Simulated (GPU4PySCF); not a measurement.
From computed data to an observable: oscillator strength and radiative lifetime

Si(Ph)(OMe)3 (C₉H₁₄O₃Si), SMILES CO[Si](OC)(OC)c1ccccc1.

Geometry: ωB97X-D3(BJ)/def2-TZVP. The isomer is the one that the SMILES or the coordinates give; other isomers of the formula were not compared. One conformer was computed; it need not be the lowest.

GPU4PySCF with TDA-M06-2X/def2-SVPD puts the first singlet state with f over 0.02 at 6.47 eV (vertical), with the transition dipole (0.546, 0.034, -0.061) in atomic units.

**Question.** Find the oscillator strength, the wavelength and the radiative lifetime that this transition would have in vacuum if emission retraced absorption.

**Answer.** 
|μ|² = 0.3030 au, so |μ| = 1.40 D. ΔE = 6.47/27.211 = 0.2378 hartree. f = (2/3) ΔE |μ|² = 0.048 (the program prints 0.048).
λ = 1239.84/6.47 = 192 nm; ν = 52184 cm⁻¹.
Einstein's coefficient A = 0.6670 ν² f s⁻¹ (ν in cm⁻¹) = 8.7e7 s⁻¹, so τ = 1/A = 11 ns. This state is S2; the lower singlet has f = 0.004. The figure is the radiative limit of this one transition; relaxation, internal conversion, crossing to triplets and a medium change what is measured.
